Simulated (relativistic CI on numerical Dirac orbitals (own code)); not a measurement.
**Inner-shell lines of Es LXXVI**

Calculated at this level of theory: Dirac-Coulomb-Breit CI, orbitals from a KLI potential per configuration, model QED (radiative potential, 1s self-energy scaled to tabulated hydrogen-like ionisation energies), unscaled Slater integrals (own radial code, finite nucleus).

Configuration list (outside the closed core 1s2 2p6 3s2 3p6): 2s²3d⁶, 2s3d⁶4p. Levels of other configurations are missing.

The table holds the strongest lines. The upper levels have an inner-shell vacancy. Auger decay, open to those above the ionisation limit, is not computed, and radiative decays to configurations outside the model are missing too. Absolute energies can be off by a few tenths of a per cent, so close lines can change order. LS names give the leading component, which can be well under half, for lower levels too. Brackets number the levels in order of energy.

| λ (Å) | Upper | Lower | A (s⁻¹) | gA (s⁻¹) |
| --- | --- | --- | --- | --- |
| 0.46877 | 2s3d⁶4p ³G°5 [36] | 2s²3d⁶ ³F4 [1] | 5.28e+14 | 5.80e+15 |
| 0.46863 | 2s3d⁶4p ³H°6 [49] | 2s²3d⁶ ³G5 [8] | 3.62e+14 | 4.70e+15 |
| 0.468602 | 2s3d⁶4p ³I°7 [50] | 2s²3d⁶ ³H6 [6] | 5.33e+14 | 7.99e+15 |
| 0.468599 | 2s3d⁶4p ⁵F°5 [47] | 2s²3d⁶ ⁵D4 [4] | 4.73e+14 | 5.20e+15 |
| 0.468496 | 2s3d⁶4p ³G°5 [74] | 2s²3d⁶ ¹G4 [12] | 5.20e+14 | 5.72e+15 |
| 0.46847 | 2s3d⁶4p ³F°4 [62] | 2s²3d⁶ ³D3 [10] | 4.64e+14 | 4.18e+15 |
| 0.468398 | 2s3d⁶4p ³H°6 [111] | 2s²3d⁶ ³H5 [20] | 4.61e+14 | 6.00e+15 |
| 0.468381 | 2s3d⁶4p ⁵F°5 [109] | 2s²3d⁶ ³H4 [18] | 4.23e+14 | 4.66e+15 |
| 0.468376 | 2s3d⁶4p ³I°7 [116] | 2s²3d⁶ ¹I6 [21] | 5.34e+14 | 8.02e+15 |
| 0.468335 | 2s3d⁶4p ³G°5 [147] | 2s²3d⁶ ³F4 [27] | 5.29e+14 | 5.82e+15 |
| 0.468095 | 2s3d⁶4p ³G°5 [242] | 2s²3d⁶ ¹G4 [31] | 5.34e+14 | 5.87e+15 |
| 0.46808 | 2s3d⁶4p ³F°4 [67] | 2s²3d⁶ ³G5 [8] | 4.51e+14 | 4.06e+15 |
| 0.467871 | 2s3d⁶4p ¹H°5 [139] | 2s²3d⁶ ¹I6 [21] | 4.09e+14 | 4.50e+15 |
| 0.459258 | 2s3d⁶4p ³H°6 [177] | 2s²3d⁶ ³H6 [6] | 3.10e+14 | 4.03e+15 |
| 0.459113 | 2s3d⁶4p ³G°5 [100] | 2s²3d⁶ ³F4 [1] | 3.74e+14 | 4.12e+15 |
| 0.459102 | 2s3d⁶4p ³H°5 [284] | 2s²3d⁶ ¹I6 [21] | 3.84e+14 | 4.22e+15 |
| 0.458981 | 2s3d⁶4p ³I°7 [193] | 2s²3d⁶ ³H6 [6] | 3.69e+14 | 5.53e+15 |
| 0.45884 | 2s3d⁶4p ³I°7 [304] | 2s²3d⁶ ¹I6 [21] | 3.51e+14 | 5.27e+15 |
| 0.458814 | 2s3d⁶4p ³G°5 [347] | 2s²3d⁶ ³F4 [27] | 3.50e+14 | 3.85e+15 |
| 0.458799 | 2s3d⁶4p ³G°5 [374] | 2s²3d⁶ ¹G4 [31] | 3.96e+14 | 4.35e+15 |

The run behind this needed 0.95 s of wall time on one thread (processor not recorded).
